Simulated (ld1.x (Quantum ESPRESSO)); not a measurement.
# Transferability test, TM semilocal potential for zirconium

```
Element                 : zirconium (Zr)
Generator               : ld1.x (Quantum ESPRESSO) 7.5
Type                    : norm-conserving Troullier–Martins (semilocal form)
Functional              : LDA (PZ)
Relativity              : scalar-relativistic
Frozen core             : [Ar] 3d10
Valence charge          : 12
Reference configuration : 4s2 4p6 4d2 5s2 5p0
Partial waves           : 4s (bound): rc 1.85 bohr; 4d (bound): rc 2.30 bohr; 4p (bound): rc 1.75 bohr
Local potential         : the p channel
Core correction         : a·sin(br)/r model core inside 0.80 bohr
```

Occupied shells without a wave of their own: 5s. They enter only through the test configuration that unscreens the potential, and ld1.x also counts them in the model core charge.

Energies are relative to the spin-unpolarised reference configuration 4s2 4p6 4d2 5s2 5p0; without spin polarisation the order of configurations can differ from experiment. Spin-polarised rows fill each open shell by Hund’s rule, majority spin first.

ld1.x takes every shell without a wave as core, so the model core holds the 5s electrons as well and exchange and correlation see them twice. This cancels in the reference configuration, but the file is broken for other ones, and its errors say nothing about a proper core correction.

```json
{"valence configuration": "4s2 4p6 4d2 5s1 5p0", "charge": "+1", "ΔE all-electron (eV)": "7.352", "error AE − PS (meV)": "-1082"}
{"valence configuration": "4s2 4p6 4d2 5s0 5p0", "charge": "+2", "ΔE all-electron (eV)": "20.593", "error AE − PS (meV)": "-3052"}
{"valence configuration": "4s2 4p6 4d1 5s0 5p0", "charge": "+3", "ΔE all-electron (eV)": "43.414", "error AE − PS (meV)": "-4483"}
{"valence configuration": "4s2 4p5 4d2 5s2 5p0", "charge": "+1", "ΔE all-electron (eV)": "38.064", "error AE − PS (meV)": "+23"}
{"valence configuration": "4s2 4p6 4d3 5s1 5p0", "charge": "0", "ΔE all-electron (eV)": "1.225", "error AE − PS (meV)": "-642"}
{"valence configuration": "4s2 4p6 4d2.5 5s1.5 5p0", "charge": "0", "ΔE all-electron (eV)": "0.526", "error AE − PS (meV)": "-343"}
{"valence configuration": "4s2 4p6 4d3 5s0 5p0", "charge": "+1", "ΔE all-electron (eV)": "7.809", "error AE − PS (meV)": "-1880"}
{"valence configuration": "4s2 4p6 4d2 5s2 5p0 (spin-polarised)", "charge": "0", "ΔE all-electron (eV)": "-0.483", "error AE − PS (meV)": "-30"}
{"valence configuration": "4s2 4p6 4d2 5s1 5p0 (spin-polarised)", "charge": "+1", "ΔE all-electron (eV)": "6.271", "error AE − PS (meV)": "-1240"}
```

These tests converged, but a pseudo level misses the all-electron one widely, so the file describes the atom poorly there or has found another state: 4s2 4p6 4d2 5s0 5p0: empty 5s by 2.6 eV; 4s2 4p6 4d1 5s0 5p0: empty 5s by 3.6 eV (a node warning on the way).

The potential misses its own reference levels by up to 0.7 eV.

Timing: the calculation behind this took 1.8 s on one thread (processor not recorded).
